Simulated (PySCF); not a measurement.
A species of formula C8H12 has this rotational fingerprint, computed with PBE0/def2-SVPD in PySCF (dipole) on a GFN2-xTB geometry, gas phase:

- Rotational constants: A = 5314, B = 1316, C = 1198 MHz
- Dipole components: |μa| = 0.41 D, |μb| = 0.00 D, |μc| = 0.26 D
- Inertial defect: -57.38 u·Å²
- κ: -0.94

Question: Which candidate fits, each taken in the one conformer that was computed?
A. `[CH2:1]=[CH:2][CH2:3][C:4](=[CH2:5])/[CH:6]=[CH:7]\[CH3:8]` with C1–C2–C3–C4 -123°, C2–C3–C4–C5 32°, C3–C4–C6–C7 -29°
B. `[CH2:1]=[CH:2][C@H:3]1[CH2:4][C@H:5]2[CH2:6][C@H:7]2[CH2:8]1` with C1–C2–C3–C4 121°, C2–C3–C4–C5 151°, C3–C4–C5–C6 -82°, C4–C5–C6–C7 97°, C5–C6–C7–C8 -97°
C. `[CH2:1]=[C:2]([CH2:3][CH3:4])[C@H:5]1[C@@H:6]2[CH2:7][C@H:8]12` with C1–C2–C3–C4 -117°, C1–C2–C5–C6 -116°

Answer: B. It is C=C[C@H]1C[C@H]2C[C@H]2C1, a near-prolate asymmetric top, point group Cs. The candidates at the same level (rigid rotor, commonest isotopes):

```json
{"SMILES": "C=C(CC)[C@H]1[C@@H]2C[C@@H]21", "A (MHz)": "3624", "B (MHz)": "1437", "C (MHz)": "1148", "μa (D)": "0.02", "μb (D)": "0.15", "μc (D)": "0.56", "Δ (u·Å²)": "-50.98", "point group": "C1", "rotor": "asymmetric top"}
{"SMILES": "C=CCC(=C)/C=C\\C", "A (MHz)": "3520", "B (MHz)": "1183", "C (MHz)": "938.5", "μa (D)": "0.44", "μb (D)": "0.51", "μc (D)": "0.00", "Δ (u·Å²)": "-32.22", "point group": "C1", "rotor": "asymmetric top"}
{"SMILES": "C=C[C@H]1C[C@H]2C[C@H]2C1", "A (MHz)": "5314", "B (MHz)": "1316", "C (MHz)": "1198", "μa (D)": "0.41", "μb (D)": "0.00", "μc (D)": "0.26", "Δ (u·Å²)": "-57.38", "point group": "Cs", "rotor": "near-prolate asymmetric top"}
```

`C=C(CC)[C@H]1[C@@H]2C[C@@H]21` has A 32 % too low; `C=CCC(=C)/C=C\C` has A 34 % too low. In the right answer the mirror of this Cs structure is the ac plane, so μb vanishes by symmetry. No structure here is proved a minimum.

Timing: 3 timed runs behind this (TDDFT PBE0/def2-SVPD; inputs of 20 atoms) took 41 to 54 s of wall time each, on one thread of various AMD EPYC and Arm Neoverse processors. The hosts were shared, so the times are rough.
